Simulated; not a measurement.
Harmonic frequencies (cm⁻¹) at PBE0-D4/def2-TZVP from the program: 95, 115, 123, 148, 178, 227, 342, 374, 431, 664, 719, 722, 765, 1561, 2722, 2724, 3622, 3729.

Each molecule was computed in one conformer, which needn't be the lowest.

Which molecule is it?
A. `[NH2][GaH][NH2]`
B. `C[O][Ga]([F])[SH]`
C. `C[O][Ga]([F])[F]`
D. `[NH2][Ga]([SH])[SH]`

D.

Wall times of runs on species here: PBE0-D4/def2-TZVP vibrational analysis (4 runs), 69 s to 5.2 min each. They ran on 2 to 4 threads of AMD EPYC 7R13 (where recorded), plus one NVIDIA H100 GPU for one of the runs. Some shared hosts and GPUs; development build.
